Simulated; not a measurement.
```yaml
crystal:
  periodic: [false, false, false]
  atoms:
    - {symbol: Mo, position_ang: [0.014713, 0.018136, -0.875232]}
    - {symbol: C, position_ang: [-1.273535, 0.084849, 1.120042]}
    - {symbol: C, position_ang: [-0.237755, 1.057961, 1.221887]}
    - {symbol: C, position_ang: [1.007563, 0.373918, 1.229422]}
    - {symbol: C, position_ang: [0.742529, -1.022927, 1.132901]}
    - {symbol: C, position_ang: [-0.664754, -1.196875, 1.064646]}
    - {symbol: H, position_ang: [-2.343829, 0.286321, 1.096609]}
    - {symbol: H, position_ang: [-0.377290, 2.135870, 1.295528]}
    - {symbol: H, position_ang: [1.991409, 0.834685, 1.310091]}
    - {symbol: H, position_ang: [1.487027, -1.818087, 1.121061]}
    - {symbol: H, position_ang: [-1.187142, -2.148486, 0.987937]}
    - {symbol: N, position_ang: [1.445101, -0.132547, -1.976336]}
    - {symbol: O, position_ang: [2.411345, -0.212255, -2.615269]}
    - {symbol: N, position_ang: [-0.849803, 1.155728, -1.988629]}
    - {symbol: O, position_ang: [-1.414739, 1.936867, -2.635811]}
    - {symbol: H, position_ang: [-0.750832, -1.353171, -1.488857]}
basis:
  gaussian: {orbitals: STO-3G}
total_charge: -1
magnetization: {spin_polarized: true, initial_magnetization: 1}
hamiltonian: {xc: {name: wB97M-V}}
output: {forces: true}
```

```sh
$ dft run in.yaml --threads 4 --pin off --events-out ev --progress --plain --max-ram 4787MiB
```

Shortened log:

```
Functional definition: wB97M-V
1077 factors; integrals over basis functions are off by at most 4.9e-4 eV
304 factors; integrals over basis functions are off by at most 1.0e-6 eV
mean field evaluation 1: about -119342.6486 eV, gradient 2.7e1 eV
mean field evaluation 2: about -119329.6888 eV, gradient 6.2e1 eV
mean field evaluation 4: about -119347.7018 eV, gradient 3.4e0 eV
mean field evaluation 8: about -119347.8757 eV, gradient 3.9e-1 eV
mean field evaluation 16: about -119347.8160 eV, gradient 3.5e-2 eV
mean field evaluation 32: about -119347.8161 eV, gradient 3.3e-5 eV
mean field -119347.81610763 eV, -4385.9513451000 hartree, gradient 3.3e-5 eV, S^2 1.175515; 4 other end points of the search recorded, 0 dependent functions left out
reference -119347.81613897 eV, -4385.9513462519 hartree; 55, 54 occupied and 23, 24 virtual orbitals, 1077 factors
Total energy: -119347.81613897 eV, -4385.9513462519 hartree
Atom 0 at     0.014713     0.018136    -0.875232 Å, force     0.396868     0.710555    -2.041031 eV/Å
Atom 1 at    -1.273535     0.084849     1.120042 Å, force    -0.727586    -0.014481     0.042270 eV/Å
Atom 2 at    -0.237755     1.057961     1.221887 Å, force    -0.183850     0.649197    -0.665137 eV/Å
Atom 3 at     1.007563     0.373918     1.229422 Å, force     0.658018     0.183428    -0.653093 eV/Å
Atom 4 at     0.742529    -1.022927     1.132901 Å, force     0.376968    -0.618765     0.056654 eV/Å
Atom 5 at    -0.664754    -1.196875     1.064646 Å, force    -0.024066    -0.052565    -0.346013 eV/Å
Atom 6 at    -2.343829     0.286321     1.096609 Å, force     0.015228    -0.002758     0.063548 eV/Å
Atom 7 at    -0.377290     2.135870     1.295528 Å, force    -0.015731     0.010015     0.098143 eV/Å
Atom 8 at     1.991409     0.834685     1.310091 Å, force     0.015693    -0.008504     0.100389 eV/Å
Atom 9 at     1.487027    -1.818087     1.121061 Å, force    -0.011468     0.010484     0.061254 eV/Å
Atom 10 at    -1.187142    -2.148486     0.987937 Å, force    -0.028893    -0.053831    -0.005540 eV/Å
Atom 11 at     1.445101    -0.132547    -1.976336 Å, force   -12.323835     0.782558     9.229902 eV/Å
Atom 12 at     2.411345    -0.212255    -2.615269 Å, force    11.410919    -0.957074    -7.571108 eV/Å
Atom 13 at    -0.849803     1.155728    -1.988629 Å, force     6.999542   -10.085046     9.337920 eV/Å
Atom 14 at    -1.414739     1.936867    -2.635811 Å, force    -6.687508     9.219261    -7.671438 eV/Å
Atom 15 at    -0.750832    -1.353171    -1.488857 Å, force     0.129701     0.227527    -0.036720 eV/Å
Dipole moment:    -0.031206    -0.047178     0.978132 e Å
```

Run time 27 s (4 threads of Arm Neoverse V2 on a shared host), peak host memory 0.79 GiB.

The highest occupied level of an anion often lies above zero with these methods, and sets without diffuse functions describe the outer electron poorly. The charge -1 doublet is spin-contaminated (final ⟨S²⟩ up to 1.18, 0.75 for a pure state).

The dipole of an ion depends on the origin.
